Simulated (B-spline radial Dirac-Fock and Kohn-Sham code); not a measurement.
## Bk⁷²⁺: scattering cross sections and density moments

System: berkelium as Bk⁷²⁺, [Ar] 3d7.

Level of theory: configuration-average Dirac-Fock orbitals; a radial finite-basis atomic code.

```
Sum of ⟨r⟩                          : 2.352 bohr
Sum of ⟨r²⟩                         : 0.3138 bohr²
Sum of ⟨1/r⟩                        : 666.18 per bohr
Langevin diamagnetic susceptibility : -0.249 × 10⁻⁶ cm³/mol
Lamb shielding (α²/3)Σ⟨1/r⟩         : 11820 ppm
```

Coherent scattering is the Thomson cross section weighted by f₀², without anomalous dispersion; incoherent scattering is Klein-Nishina weighted by S. The Lamb formula is the non-relativistic shielding expression. Electron correlation is left out. A dash stands where the photon energy is too low for the impulse approximation behind that column.

```tsv
hν (keV)	coherent (b)	incoherent (b)	incoherent per electron (b)
5	409.6	–	–
8.0478	400.1	–	–
10	392.0	–	–
17.4793	349.7	–	–
20	332.9	–	–
30	264.0	–	–
100	63.36	6.930	0.277
1000	1.186	5.065	0.203
```

Incoherent scattering overtakes coherent scattering between 100 and 1000 keV.

Values without a named source are computed, but for edge energies of neutral atoms, which are taken from tables.
